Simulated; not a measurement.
Consider the germylene formation by 1,1-elimination: `C=[C]([GeH3])Br` → `C=CBr` + `[GeH2]`.

Program: an electronic-structure code. Geometries: PBE0-D4/def2-TZVP. ΔE: electronic, gas phase. CCSD(T)/CBS is the MP2 limit (def2-TZVPP, def2-QZVPP) plus CCSD(T) − MP2 in def2-TZVPP, frozen cores. DFT in def2-TZVPP. For Br, Ge outer-core shells are correlated without core-valence functions, which leaves a few kJ/mol of doubt a bond. Scalar relativity is left out up to krypton.

Question: Is it downhill or uphill in electronic energy at CCSD(T)/CBS, and by how much? (An estimate is asked.)

Answer: the program gave: Uphill: ΔE = +1.70 eV.

Question: What do these levels give: r2SCAN-D4, PBE0-D4, PBE, r2SCAN, CCSD/def2-TZVPP, SCS-MP2/def2-QZVPP? (Estimate.)

Answer: the program gave: r2SCAN-D4 1.79, PBE0-D4 1.71, PBE 1.53, r2SCAN 1.76, CCSD/def2-TZVPP 1.67, SCS-MP2/def2-QZVPP 1.75 eV.

Largest T1 diagnostic among the species: 0.012.

The D4 term adds +0.16 eV with B3LYP and +0.08 eV with PBE0; it sums over pairs of atoms, weighted by their polarisabilities, and B3LYP, whose exchange is more repulsive, gets the larger term. From PBE to PBE0 (25 % exact exchange), in def2-TZVPP and without D4, ΔE moves by +0.10 eV. In def2-TZVPP, CCSD(T) changes the Hartree–Fock value by +0.42 eV (the triples alone add +0.07 eV) and MP2 changes it by +0.63 eV.

B3LYP here is the variant with VWN-RPA as its local correlation; programs differ in this.

Wall times of runs on species here (3 to 9 atoms): PBE0-D4/def2-TZVPP single point (3 runs), 0.55 to 3.7 s each on 2 to 4 threads; MP2/def2-QZVPP single point (2 runs), 6 to 28 s each on 4 threads. They ran on Arm Neoverse V1 or Arm Neoverse V2 (where recorded). Some hosts were shared, so the times are rough. The program was a development build.
